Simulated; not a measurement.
Reactions of `CBC[SeH]`.

Gas-phase electronic energies from the program, PBE0-D4/def2-TZVP geometries. CBS: MP2 limit from def2 TZ/QZ plus the TZ coupled-cluster correction, frozen cores. This one scheme is used for every species, atoms too. DFT in def2-TZVPP. B3LYP here is the variant with VWN-RPA as its local correlation; programs differ in this. No spin–orbit coupling; open shells (•) take unrestricted orbitals. Spin–orbit coupling would lower the free atoms: a little for B, C; clearly for Se. def2 core potentials past Kr. For Se, Sn, Te outer-core shells are correlated without core-valence functions, so the limit isn't a true one: a few kJ/mol of doubt a bond, and 10 to 20 or more in all where bonds break to atoms. Scalar relativity is left out up to krypton. One conformer a species, not always the lowest. Close contacts that the SMILES don't draw, and that count in the energies: Se···B 2.35 Å in `CBC[SeH]`.

```
                                                          reaction  CCSD(T)/CBS(def2) (kcal/mol)
                           `CBC[SeH]` + `NCS` → `CBSCN` + `C[SeH]`                         -19.8
                          `CBC[SeH]` + H₂Te → `CB[TeH]` + `C[SeH]`                         -11.3
    `CBC[SeH]` + `[Cl][SnH2][Cl]` → `[Cl][SnH]([Cl])[SeH]` + `CBC`                         -25.4
                                  `CBC[SeH]` + H₂O → `CBCO` + H₂Se                          20.3
                             `CBC[SeH]` + `BS` → `BSBC` + `C[SeH]`                             ?
                 `CBC[SeH]` + `C[SiH2]N` → `CBN[SiH2]C` + `C[SeH]`                         -25.1
`CBC[SeH]` + `[F][SnH]([F])[F]` → `[F][Sn]([F])([F])[SeH]` + `CBC`                             ?
                               `CBC[SeH]` → B• + 2 C• + 7 H• + Se•                             ?
                 `CBC[SeH]` + `CC[TeH]` → `CC([SeH])[TeH]` + `CBC`                           4.3
```

(1) Fill in the missing values. (An estimate is asked.)

Largest T1 diagnostic: 0.015, for `[F][SnH]([F])[F]`.

Answers

(1) The program gave: `CBC[SeH]` + `BS` → `BSBC` + `C[SeH]`: -9.0 kcal/mol; `CBC[SeH]` + `[F][SnH]([F])[F]` → `[F][Sn]([F])([F])[SeH]` + `CBC`: -24.0 kcal/mol; `CBC[SeH]` → B• + 2 C• + 7 H• + Se•: +940.5 kcal/mol.

Wall-clock times of runs on species here (3 to 15 atoms): PBE0-D4/def2-TZVPP single point (20 runs), 0.2 to 8.5 s each; PBE0-D4/def2-TZVP relaxation (20 runs), 0.8 to 64 s each; CCSD(T)/def2-TZVPP single point (20 runs), 0.3 s to 13 min each; PBE0-D4/def2-TZVP vibrational analysis (19 runs), 0.8 s to 4.3 min each. They ran on 2 to 4 threads of various AMD EPYC, Arm Neoverse and Intel Xeon processors (where recorded). Some hosts were shared, so the times are rough. The program was a development build.
